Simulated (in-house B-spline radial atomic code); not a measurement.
What moves the levels of neutral berkelium ([Rn] 5f9 7s2)? Method: Dirac-Hartree-Fock, average of configuration, Fermi nucleus of rms radius 5.81532 fm. Calculated with a radial B-spline atomic code at the basis-set limit.

Baseline run (computed): total energy -32183.5346 hartree, 1s1/2 at -4871.289 hartree, 7s1/2 at -5.3401 eV with <r> = 4.291 bohr.

Scaling the speed of light c (a factor of 100 is close to the non-relativistic limit):

```csv
c/c0,ΔE (hartree),7s1/2 level (eV),7s1/2 <r> (bohr)
0.9,-1089.9,-5.80487,4.008
0.98,-176.26,-5.40756,4.246
1.02,160.82,-5.28073,4.332
3,2820.4,-4.53015,4.984
100,3085,-4.47218,5.046
```

Changing the nucleus:

```json
{"nucleus": "Gaussian nucleus of rms radius 5.81532 fm", "ΔE (eV)": "-8.28"}
{"nucleus": "uniform spherical nucleus of rms radius 5.81532 fm", "ΔE (eV)": "1.67"}
{"nucleus": "Gaussian nucleus of rms radius 0.01 fm", "ΔE (eV)": "-813"}
{"nucleus": "Fermi nucleus of rms radius 5.699 fm", "ΔE (eV)": "-22.5"}
{"nucleus": "Fermi nucleus of rms radius 5.9316 fm", "ΔE (eV)": "22.7"}
```

A larger nucleus binds the electrons less, roughly as the density at the nucleus times the change of the nuclear <r²>. At equal rms radius the shape enters only through higher moments. A radius of 0.01 fm is nearly a point.

Problem. The nuclear charge is raised by 0.1. What does the Hellmann-Feynman theorem predict for the energy, and what is found?

Solution. dE/dZ ≈ -Σ<1/r>, which is -867.701 at the start and -869.366 at the end; their mean times 0.1 is -86.853 hartree, and the two runs differ by -86.831 hartree. The gap comes from the finite nucleus, inside which the potential is weaker than 1/r.

Run times: 12 timed runs behind this took 1 to 4.3 s of wall time each (median 2.1 s), on one thread (processor not recorded).
